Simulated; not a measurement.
Values are calculated unless marked as measured or tabulated.
Ag25+, configuration [Ar] 3d4. Code: a radial shooting solver on a logarithmic mesh with Libxc functionals. Model: scalar-relativistic Kohn-Sham, r2SCAN, spin-polarised, spherical densities, finite nucleus; open shells are filled with parallel spins first (spin-orbit coupling, left out, can overturn this in heavy ions); meta-GGA in the generalised Kohn-Sham scheme; Fermi nuclear charge, rms radius 4.5454 fm.

Normalised radial functions P(r) = r R(r), r in bohr:

r,3s down,3d down
0.00186,0.1975,0.0000
0.002081,0.2170,0.0000
0.002327,0.2381,0.0001
0.002582,0.2592,0.0001
0.002888,0.2835,0.0001
0.00323,0.3095,0.0001
0.003613,0.3371,0.0002
0.004042,0.3663,0.0002
0.004485,0.3947,0.0003
0.005016,0.4265,0.0005
0.00561,0.4591,0.0006
0.006275,0.4922,0.0008
0.006963,0.5228,0.0011
0.007788,0.5551,0.0016
0.008711,0.5857,0.0021
0.009744,0.6136,0.0029
0.0109,0.6375,0.0039
0.01209,0.6546,0.0053
0.01353,0.6660,0.0071
0.01513,0.6681,0.0097
0.01692,0.6586,0.0131
0.01893,0.6352,0.0177
0.021,0.5989,0.0233
0.02349,0.5419,0.0312
0.02628,0.4642,0.0417
0.02939,0.3644,0.0555
0.03287,0.2418,0.0734
0.03648,0.1078,0.0948
0.0408,-0.0562,0.1241
0.04563,-0.2366,0.1614
0.05104,-0.4269,0.2083
0.05709,-0.6178,0.2666
0.06335,-0.7853,0.3326
0.07085,-0.9414,0.4180
0.07925,-1.0567,0.5194
0.08864,-1.1140,0.6378
0.09915,-1.0977,0.7727
0.11,-1.0053,0.9114
0.1231,-0.8160,1.0719
0.1376,-0.5347,1.2387
0.154,-0.1726,1.4042
0.1722,0.2489,1.5597
0.1911,0.6648,1.6850
0.2137,1.1004,1.7876
0.239,1.4804,1.8457
0.2674,1.7643,1.8506
0.2967,1.9147,1.8012
0.3318,1.9419,1.6887
0.3712,1.8346,1.5207
0.4151,1.6167,1.3095
0.4643,1.3273,1.0729
0.5152,1.0342,0.8484
0.5763,0.7324,0.6207
0.6446,0.4762,0.4239
0.721,0.2819,0.2681
0.8064,0.1505,0.1557
0.8948,0.0760,0.0863
1.001,0.0323,0.0412
1.119,0.0119,0.0175

3s down: eigenvalue -1567.3 eV, 2 radial nodes at r = 0.0393, 0.161 bohr, <r> = 0.346 bohr, 90 % of the charge inside 0.505 bohr. 3d down (empty): eigenvalue -1254.5 eV, 0 radial nodes, <r> = 0.308 bohr, 90 % of the charge inside 0.476 bohr.

Time and hardware: the calculation behind this took 0.12 s (wall time) on one thread (processor not recorded).
